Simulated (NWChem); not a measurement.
```tsv
	SMILES	formula	geometry optimised at
A	C[NH][In]([Cl])[Cl]	CH4Cl2InN	PBE0/def2-SVP
B	[OH2]->[Au][Cl]	AuH2OCl	PBE0/def2-SVP
C	FBS	BH2SF	PBE-D3(BJ)/def2-SVP
D	[O]([Be][Br])[SiH3]	BeSiH3OBr	PBE-D3(BJ)/def2-SVP
```

Task: Rank by dipole moment, lowest first, as NWChem gives it at PBE0/def2-SVP; def2 core potentials past Kr. Flexible species stand in one conformer each, which need not be the lowest.

Result: D (1.30 D), C (1.68 D), A (3.09 D), B (7.65 D)
